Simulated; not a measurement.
Initial-state core-level shifts of the einsteinium ion Es+ when its valence configuration changes from [Rn] 5f11 7s1. Calculated with a radial shooting solver on a logarithmic mesh with Libxc functionals: scalar-relativistic Kohn-Sham, PBE, spin-polarised, spherical densities, point nucleus; open shells are filled with parallel spins first (spin-orbit coupling, left out, can overturn this in heavy ions). Shifts are changes of the shell-averaged eigenvalues in eV (positive: less bound).

5f11 7p1: 3d -1.703; 4d -1.708; 5s -1.712; 6p -1.747
5f10 7s1 7p1: 3d -8.642; 4d -8.611; 5s -8.554; 6p -5.796
5f11 6d1: 3d +0.891; 4d +0.890; 5s +0.901; 6p +0.949
5f9 7s1 7p2: 3d -17.979; 4d -17.872; 5s -17.682; 6p -11.508
5f10 6d1 7s1: 3d -5.651; 4d -5.622; 5s -5.557; 6p -2.839
5f11 7s0.5 7p0.5: 3d -0.862; 4d -0.864; 5s -0.866; 6p -0.884
5f11 6d0.5 7s0.5: 3d +0.466; 4d +0.465; 5s +0.470; 6p +0.493
5f11.5 7s0.5: 3d +3.089; 4d +3.084; 5s +3.078; 6p +1.964
5f10.5 6d0.5 7s1: 3d -2.789; 4d -2.777; 5s -2.752; 6p -1.456

Cost: 10 timed runs behind this took 0.52 to 0.57 s of wall time each (median 0.56 s), on one thread (processor not recorded).
